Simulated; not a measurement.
Reactions of C$_{2}$H$_{7}$FOSi (`C[SiH](O)CF`).

Isolated molecules relaxed with PBE0-D4/def2-TZVP; ΔE leaves out vibrations. CCSD(T)/CBS adds triple-zeta CCSD(T) − MP2 to the extrapolated MP2 energy (def2 sets, frozen cores). This one scheme is used for every species. def2 core potentials past Kr. For I outer-core shells are correlated without core-valence functions, which leaves a few kJ/mol of doubt a bond. One conformer a species, not always the lowest.

(1) Order these by ΔE at CCSD(T)/CBS, lowest first. (Estimate.)
A. `C[SiH](O)CF` → `CCF` + `O[SiH]`
B. `C[SiH](O)CF` + SiH₄ → `C[SiH]([SiH3])CF` + H₂O
C. `C[SiH](O)CF` + HI → `O[SiH](I)CF` + CH₄
D. `C[SiH](O)CF` + H₂O → `O[SiH](O)CF` + CH₄
E. `C[SiH](O)CF` + `O[SiH](O)F` → `C[Si@H](O)O[Si@@H](O)F` + `CF`
F. `C[SiH](O)CF` → `C[SiH](F)CO`
G. `C[SiH](O)CF` + `[AlH3]` → `O[SiH]([AlH2])CF` + CH₄
H. `C[SiH](O)CF` + NH₃ → `C[SiH](N)O` + `CF`

Largest T1 diagnostic: 0.016, for `O[SiH]`.

## Answers

(1) E (-154.2 kJ/mol), D (-108.4 kJ/mol), C (-96.7 kJ/mol), H (-79.7 kJ/mol), F (-44.0 kJ/mol), G (+16.5 kJ/mol), B (+96.9 kJ/mol), A (+202.4 kJ/mol).

Wall-clock times of runs on species here: PBE0-D4/def2-TZVP relaxation (18 runs), 0.8 s to 1.8 min each. They ran on 2 to 4 threads of various AMD EPYC, Arm Neoverse and Intel Xeon processors (where recorded), plus one NVIDIA H100 GPU for one of the runs. Some shared hosts and GPUs; development build.
